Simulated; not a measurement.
C3H11BSi (`BC[SiH2]CC`) at its PBE0-D4/def2-TZVP geometry, where that method's forces vanish. The species carries charge 0 and has multiplicity 1.

```xyz
16

B    -1.7024   -0.9404   -1.0344
C    -0.3660   -1.5591   -0.6277
Si    0.9396   -0.1851   -0.7983
C     0.5356    1.3087    0.2607
C     0.2995    0.9750    1.7309
H    -2.0495   -0.9286   -2.1816
H    -2.3932   -0.3847   -0.2263
H    -0.2938   -1.8715    0.4185
H     0.0012   -2.3501   -1.2884
H     2.2425   -0.7692   -0.3706
H     1.0601    0.2158   -2.2271
H     1.3613    2.0215    0.1580
H    -0.3450    1.8052   -0.1618
H    -0.5607    0.3123    1.8554
H     0.1046    1.8744    2.3201
H     1.1663    0.4757    2.1726
```

**Question.** What forces (eV/Å) does r2SCAN-D4/def2-TZVPP give on these atoms? (An estimate is asked.)

**Answer.** The program gave:
```
B1  -0.043  0.021 -0.014
C2  -0.033 -0.029  0.002
Si3  0.046 -0.003 -0.032
C4   0.023  0.025 -0.146
C5  -0.027 -0.030  0.153
H6   0.016  0.002  0.034
H7   0.025 -0.013 -0.021
H8   0.010  0.000 -0.007
H9   0.006  0.006  0.013
H10 -0.017  0.013 -0.006
H11 -0.001 -0.010  0.024
H12 -0.011  0.008  0.004
H13  0.005  0.011  0.007
H14  0.014  0.009 -0.003
H15  0.001 -0.016 -0.002
H16 -0.014  0.006 -0.006
```

Wall-clock times of runs on this molecule (16 atoms): PBE0-D4/def2-TZVPP single point, 4.9 s; r2SCAN-D4/def2-TZVPP single point, 7.5 s; PBE0-D4/def2-TZVP relaxation, 67 s. They ran on 4 threads of Arm Neoverse V1. The hosts were shared, so the times are rough. The program was a development build.
